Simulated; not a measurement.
The same substitution along the group B, Ga, In.

Gas-phase electronic energies from the program, PBE0-D4/def2-TZVP geometries. CCSD(T)/CBS is the MP2 limit (def2-TZVPP, def2-QZVPP) plus CCSD(T) − MP2 in def2-TZVPP, frozen cores. DFT in def2-TZVPP. Elements past krypton have def2 core potentials. For Ga, In, Se outer-core shells are correlated without core-valence functions, which leaves a few kJ/mol of doubt a bond. Scalar relativity is left out up to krypton. Each species was taken in one conformer, which may not be the lowest.

```csv
reaction,PBE0-D4 (kJ/mol),PBE-D4 (kJ/mol),B2PLYP (kJ/mol)
`CB(F)[SeH]` + `CO[SiH2][SeH]` → `CO[SiH2][Se]C` + `FB[SeH]`,56,52,54
`[CH3][Ga]([F])[SeH]` + `CO[SiH2][SeH]` → `CO[SiH2][Se]C` + `[F][GaH][SeH]`,43,40,46
`[CH3][In]([F])[SeH]` + `CO[SiH2][SeH]` → `CO[SiH2][Se]C` + `[F][InH][SeH]`,31,30,37
```

(1) Give the CCSD(T)/CBS values in the same order. (Best estimate.)

Largest T1 diagnostic: 0.014, for `[F][InH][SeH]`.

Results:

(1) Computed: 53, 47, 37 kJ/mol.

Wall-clock times of runs on species here: PBE0-D4/def2-TZVP vibrational analysis (7 runs), 41 s to 2.2 min each. They ran on 2 to 4 threads of AMD EPYC 7R13 or Arm Neoverse V1 (where recorded), plus one NVIDIA H100 GPU for one of the runs. Some shared hosts and GPUs; development build.
